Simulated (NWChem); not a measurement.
|  | SMILES | formula | geometry optimised at |
|---|---|---|---|
| A | [Se]=[Sn] | SnSe, singlet | PBE0/def2-SVP |
| B | IB(F)F | BIF2 | PBE0/def2-SVP |
| C | O[Si]Br | SiHOBr, singlet | PBE-D3(BJ)/def2-SVP |
| D | [TeH2] | H2Te | PBE0/def2-SVP |

Rank by vertical ionisation energy (ΔSCF), lowest first, as NWChem gives it at PBE/def2-SVPD; def2 core potentials past Kr. Flexible species stand in one conformer each, which need not be the lowest.

D (8.95 eV), A (9.18 eV), C (9.44 eV), B (10.53 eV)
